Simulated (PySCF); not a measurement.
Checking a proposed structure

A compound C7H6N2 gives the data below (simulated from a calculation) and was assigned the structure `N#Cc1ccccc1N`.

¹³C{¹H} NMR (computed): δ 149.4 (C), 141.9 (CH), 128.6 (CH), 127.6 (CH), 125.6 (CH), 117.8 (CH), 113.6 (CH).

¹H NMR (400 MHz, computed): δ 8.38 (d, 1H), 7.98 (d, 1H), 7.94 (m, 1H), 7.60 (m, 1H), 7.39 (m, 1H), 7.05 (m, 1H).

- PBE0/pcSseg-1 with gauge-including orbitals
- GFN2-xTB structure
- program: PySCF 2.14
- no solvent model, non-relativistic Hamiltonian, one computed conformer

Referencing at the same level of theory: ¹H (σ = 31.72 ppm) and ¹³C (σ = 186.93 ppm) vs TMS.

(1) Compare with the shifts computed for the proposed structure, pairing carbons in order of shift.

(2) Which isomer fits?

## Answers

(1) Atoms are numbered as in `[N:1]#[C:2][c:3]1[cH:4][cH:5][cH:6][cH:7][c:8]1[NH2:9]`. Hydrogens are named by the atom that carries them.

| atom | computed for proposal | given list | difference |
| --- | --- | --- | --- |
| C8 | 155.5 | 149.4 | +6.1 |
| C4 | 141.0 | 141.9 | -0.9 |
| C6 | 139.5 | 128.6 | +10.9 |
| C2 | 122.8 | 127.6 | -4.8 |
| C5 | 121.3 | 125.6 | -4.3 |
| C7 | 116.5 | 117.8 | -1.3 |
| C3 | 97.0 | 113.6 | -16.6 |

The rms difference is 8.2 ppm and the largest -16.6 ppm at C3 (substituted aromatic carbon). The carbon types in order of shift don't match either: C, CH, CH, C, CH, CH, C for the proposal against C, CH, CH, CH, CH, CH, CH in the data. The proposal doesn't fit.

(2) SMILES c1ccn2ccnc2c1.

1. Carbon types of the structure: 1 × C, 6 × CH, which accounts for all hydrogens.
2. δC 149.4: ring-fusion aromatic carbon.
3. δC 141.9, 128.6, 113.6: aromatic CH next to a ring nitrogen.
4. δC 127.6, 125.6, 117.8: aromatic CH.
5. δH 8.38, 7.94, 7.60: hydrogen on an aromatic CH next to a ring nitrogen.

The shifts were computed for this structure.

Shifts are as computed. Against solution values, carbons near 30 ppm lie about +3 ppm off and those near 130 ppm about +5 ppm. Of 1211 compounds with measured shifts, 218 miss one by over three times the rms of a fit or turn the order of signals round; such compounds aren't used in these exercises. Multiplicities follow the n + 1 count of equivalent neighbours, as no J values were calculated; m marks all less simple cases, F and P coupling included.

Timing: of two timed runs behind this (PBE0/pcSseg-1 NMR shielding; inputs of 15 atoms), the shorter took 44 s of wall time and the longer 46 s, on one thread of Intel Xeon Platinum 8259CL (where recorded). Some hosts were shared with other jobs, which can slow a run.
